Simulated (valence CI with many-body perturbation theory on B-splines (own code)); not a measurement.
## Run record, Mc XCIV

Calculated by valence CI with perturbative core correlation (CI+MBPT): four valence electrons over a frozen Dirac-Fock core [Ar], a basis of 6 s, 6 p, 5 d, 5 f, 1 g functions for each j, with the one-electron correlation potential Σ1 (screened to all orders), the two-electron term Σ2, the three-electron term Σ3, Breit, model QED; selected single and double excitations, second order for the rest, scaled by the run's own slope (own B-spline code, finite nucleus).

Command, and the settings that its task file holds:

```sh
python run_cv.py task.json out
```

```
atom Mc  Z=115  mass_number=290  rms_radius_fm=6.1036
core [Ar]
valence 3d4
avg = 1
basis = S
breit = 1
cap = 10000
capref = 1200
cscale = 1
de = 0.0
dress = 0
eps = 2e-08
extrap = 1
h = 0.4
hh = 1
l2 = 3
lcore = 6
maxit = 60
n2 = 5
natural = 1
nlev = 21
nno = [3, 3, 3, 3, 1]
nroot = 26
nsp = [3, 3, 2, 2, 0]
pt2 = 1
qed = 1
rpa = 1
s1 = 1
s2 = 1
s3 = 1
screen = 1
tol = 2e-05
whole = 1
```

It took 7.8 s on 1 thread of Intel(R) Xeon(R) 6975P-C (Granite Rapids), on a shared host.

Log. The first blocks belong to the next ion, which gives the ionisation energy. Fields: 2J, parity (1 odd), roots, reference size, generating configurations, candidates as configurations/state functions, variational space P, stored matrix elements, Davidson steps; e2 is the range of second-order energies in hartree. The first line gives the box (bohr), its intervals, the orbitals and the steps of their self-consistent field. Window is the range of levels sought, series limit the energy at which the first omitted orbital would enter, core excitation an estimate of the first excitation out of the core, left out the lowest levels not solved, and shifts from estimates the range by which levels moved from their first estimate, all in cm⁻¹.

```
rmax 1.2 intervals 42 orbitals 40 references ['3d4', '3d3 4s', '3d3 4p'] scf 2 t 0.4
2J=3 par=0 roots 2 ref 27 generators 2 cand 795/1922 P 424/999 nnz 0 it 0
2J=3 par=0 roots 2 ref 27 generators 3 cand 387/950 P 677/1678 nnz 0 it 4
   second order: generators 3 cand 134/271 e2 -0.00000 -0.00000
reference levels 556, estimated 5, window 3572362 1/cm; series limit 79715676, core excitation 4465452
2J=0 par=0 roots 1 ref 17 generators 1 cand 42/49 P 350/426 nnz 0 it 0
2J=0 par=0 roots 1 ref 17 generators 2 cand 808/1642 P 448/695 nnz 0 it 0
   second order: generators 3 cand 1092/2234 e2 -0.00001 -0.00001
left out: unestimated 9033155, estimated 4467488, shifts from estimates 0 to 0
operators 0.6
```

The Davidson iterations converged.

No measured spectrum was set against this ion. As an estimate, large intervals hold to a few tenths of a per cent, small ones and those within an open d or f shell to about a per cent. The list stops below the first excitations out of the core. Only levels of the ground parity were solved; by the run's estimate the other parity begins above the list, which can be wrong where configurations are misplaced. The start configuration was taken from a lighter ion of the sequence.

| Item | Value |
| --- | --- |
| Valence energy | -2269.085 hartree |
| Ionisation energy | 15063 eV |
| Reference configurations for the orbitals | 3d4, 3d3 4s, 3d3 4p |
| Radial orbitals | 40 |
| Box radius | 1.219 bohr |
| Largest variational space | 695 |
| Lowest levels | (3d3/2^4) J=0 0.0000 eV |

Levels are named by their leading jj configuration (3d3/2^4 stands for four electrons in 3d with j = 3/2), which in mixed levels can hold well under half, so a name can repeat and another be missing.
